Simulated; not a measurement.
C2H3NSi, SMILES `[C-]#[N+][C][SiH3]` (charge 0, multiplicity 1).

Z-matrix (Å, degrees):
```
Si
H 1 1.4841
H 1 1.4841 2 110.28
H 1 1.4879 2 111.06 3 -123.54
C 1 1.8825 2 103.51 3 110.14
N 5 1.2843 1 120.29 2 122.46
C 6 1.2040 1 148.90 2 115.00
```
Charge 0, spin multiplicity 1.

Give the natural occupations of the active orbitals, the CASSCF energy and the corrected energy for frozen-core SC-NEVPT2@CASSCF(2e,2o)/cc-pVTZ // PBE0-D3(BJ)/def2-TZVP run with an electronic-structure code.


The natural occupations is 1.94, 0.06 and the CASSCF energy is -420.7852 Ha. The corrected energy is -421.3315 Ha.
